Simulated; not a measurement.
A set of 12 reactions (ligand exchange), with CCSD(T)/CBS values in kJ/mol:

| reaction | ΔE |
| --- | --- |
| `[OH][GeH]([Cl])[Br]` + CH₃OH → `C[O][GeH]([OH])[Cl]` + HBr | 36.7 |
| `[CH3][SnH2][Zn][F]` + `O[SiH3]` → `[F][Zn][O][SiH3]` + `[CH3][SnH3]` | 31.9 |
| `C[SiH](O)[SeH]` + H–F → `C[SiH](F)[SeH]` + H₂O | -38.6 |
| `O[SiH2]S[SiH2]Cl` + `N[Si](O)(Cl)Cl` → `O[SiH2]N[Si](O)(Cl)Cl` + `S[SiH2]Cl` | 1.8 |
| `O[SiH2]S[SiH2]Cl` + `NCF` → `FCN[SiH2]Cl` + `O[SiH2]S` | 18.4 |
| `CB(O)[SiH2][AlH2]` + `N=C(N)O` → `N/C(O)=[N]\[AlH2]` + `CB(O)[SiH3]` | -98.1 |
| `C[SiH](F)[InH2]` + `BBO` → `BBO[SiH](C)F` + `[InH3]` | -94.6 |
| `B[SiH]([GeH3])C#N` + `C=CS` → `C=C[S][GeH3]` + `B[SiH2]C#N` | -18.1 |
| `S[SiH2][SnH2][SH]` + PH₃ → `[PH2][SnH2][SH]` + `[SiH3]S` | -4.0 |
| `FC([SiH3])([SiH3])Cl` + `C=C(S)Cl` → `C=C(Cl)S[SiH3]` + `FC([SiH3])Cl` | -69.7 |
| `C[SiH](F)[InH2]` + `C[S][AlH][OH]` → `C[S][AlH][O][InH2]` + `C[SiH2]F` | -48.9 |
| `C[B](C)[GaH2]` + HBr → `[GaH2][Br]` + `CBC` | -157.2 |

Calculated with an electronic-structure code (gas phase, PBE0-D4/def2-TZVP geometries, no zero-point term in ΔE). CCSD(T)/CBS is the MP2 limit (def2-TZVPP, def2-QZVPP) plus CCSD(T) − MP2 in def2-TZVPP, frozen cores. This one scheme is used for every species. Functionals use def2-TZVPP. B3LYP here is the variant with VWN-RPA as its local correlation; programs differ in this. def2 core potentials past Kr. For Br, Ga, Ge, In, Se, Sn outer-core shells are correlated without core-valence functions, which leaves a few kJ/mol of doubt a bond. Scalar relativity is left out up to krypton. Each species was taken in one conformer, which may not be the lowest.

Task: Give the mean, mean absolute and largest difference (level minus CCSD(T)/CBS, kJ/mol) for: B3LYP-D4, ωB97X-V, ωB97M-V, PBE, r2SCAN, PBE0, HF/def2-TZVPP, CCSD/def2-TZVPP, CCSD(T)/def2-TZVPP, HF/def2-QZVPP, MP2/def2-QZVPP, HF/CBS(def2), MP2/CBS(def2), CCSD/CBS(def2). (Best estimate.)

Result: The calculation gave: 
```json
{"level": "B3LYP-D4", "mean": "0.7", "mean absolute": "2.9", "largest": "-7.0"}
{"level": "ωB97X-V", "mean": "-1.3", "mean absolute": "2.2", "largest": "-5.4"}
{"level": "ωB97M-V", "mean": "-0.3", "mean absolute": "3.1", "largest": "8.5"}
{"level": "PBE", "mean": "9.6", "mean absolute": "9.8", "largest": "22.4"}
{"level": "r2SCAN", "mean": "1.5", "mean absolute": "3.0", "largest": "7.8"}
{"level": "PBE0", "mean": "6.3", "mean absolute": "7.3", "largest": "21.3"}
{"level": "HF/def2-TZVPP", "mean": "-14.4", "mean absolute": "15.1", "largest": "-36.7"}
{"level": "CCSD/def2-TZVPP", "mean": "-3.7", "mean absolute": "4.1", "largest": "-12.6"}
{"level": "CCSD(T)/def2-TZVPP", "mean": "-2.2", "mean absolute": "2.8", "largest": "-11.6"}
{"level": "HF/def2-QZVPP", "mean": "-15.6", "mean absolute": "16.1", "largest": "-36.7"}
{"level": "MP2/def2-QZVPP", "mean": "-2.6", "mean absolute": "4.0", "largest": "-11.2"}
{"level": "HF/CBS(def2)", "mean": "-15.8", "mean absolute": "16.3", "largest": "-36.7"}
{"level": "MP2/CBS(def2)", "mean": "-1.2", "mean absolute": "4.2", "largest": "-11.0"}
{"level": "CCSD/CBS(def2)", "mean": "-1.5", "mean absolute": "1.8", "largest": "-3.6"}
```

The largest T1 diagnostic in the set is 0.017, for `[F][Zn][O][SiH3]` (customary mark 0.02).

CCSD(T)/CBS is a level of theory with its own doubt, and the functionals carry their triple-zeta basis error, so these figures describe this set and don't rank the functionals.

Wall-clock times of runs on species here (2 to 13 atoms): PBE0-D4/def2-TZVPP single point (45 runs), 0.15 to 5.5 s each on 2 to 4 threads, plus one NVIDIA H100 GPU for one of the runs; B97M-V/def2-TZVPP single point (40 runs), 0.45 to 16 s each on 2 to 4 threads; wB97M-V/def2-TZVPP single point (45 runs), 0.55 to 19 s each on 2 to 4 threads, plus one NVIDIA H100 GPU for one of the runs; MP2/def2-QZVPP single point (35 runs), 4.3 to 36 s each on 2 to 4 threads, plus one NVIDIA H100 GPU for one of the runs; PBE0-D4/def2-TZVP relaxation (45 runs), 0.76 s to 3.1 min each on 2 to 4 threads, plus one NVIDIA H100 GPU for 2 of the runs; PBE0-D4/def2-TZVP vibrational analysis (40 runs), 0.8 s to 3.7 min each on 2 to 4 threads. They ran on various AMD EPYC, Arm Neoverse and Intel Xeon processors (where recorded). Some hosts and some GPUs were shared with other jobs. The program was a development build.
